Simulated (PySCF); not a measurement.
**Inner-shell spinors of the heavy atoms in SMILES C=C[Te]C=C, C4H6Te**

Geometry (Å), atoms numbered from 1 in this order:
```xyz
11

Te    0.0617    0.2627   -1.2764
C     1.4954   -0.4199    0.1005
C     2.7092   -0.8751   -0.2108
H     1.1679   -0.3542    1.1447
H     3.0685   -0.9548   -1.2414
H     3.4007   -1.1900    0.5768
C    -1.4588    0.4376    0.1652
C    -2.7093    0.8326   -0.0753
H    -1.1348    0.1724    1.1783
H    -3.0686    1.1042   -1.0727
H    -3.4338    0.8990    0.7420
```

[PySCF 2.14 with density-fitted X2C routines: core levels; PBE0/pcSseg-1 (x2c-TZVPall-2c with s functions decontracted on Te), isolated molecule, Gaussian nuclear model, structure from PBE0-D3(BJ)/def2-SVP]

Spinor energies are not binding energies: they lack relaxation and carry the functional's self-interaction error, while the splittings of deep shells compare well with spectra.

Problem. List the spinor energies −ε of Te1 between 25 eV and 9 keV with their spin–orbit splittings (two-component X2C with spin–orbit coupling (screened-nuclear two-electron part)).

Solution. 
| shell | −ε (eV) | splitting (eV) |
| --- | --- | --- |
| 2s | 4880.0 |  |
| 2p1/2 | 4568.8 | 273.93 |
| 2p3/2 | 4294.8 |  |
| 3s | 981.5 |  |
| 3p1/2 | 853.4 | 51.58 |
| 3p3/2 | 801.8 |  |
| 3d3/2 | 576.4 | 10.60 |
| 3d5/2 | 565.8 |  |
| 4s | 171.15 |  |
| 4p1/2 | 126.59 | 9.84 |
| 4p3/2 | 116.76 |  |
| 4d3/2 | 45.14 | 1.49 |
| 4d5/2 | 43.65 |  |

The PySCF run behind this (11 atoms in its input) took 64 s of wall time on one thread of AMD EPYC 9B45, with a peak memory of 1.2 GiB. The host was shared with other jobs.
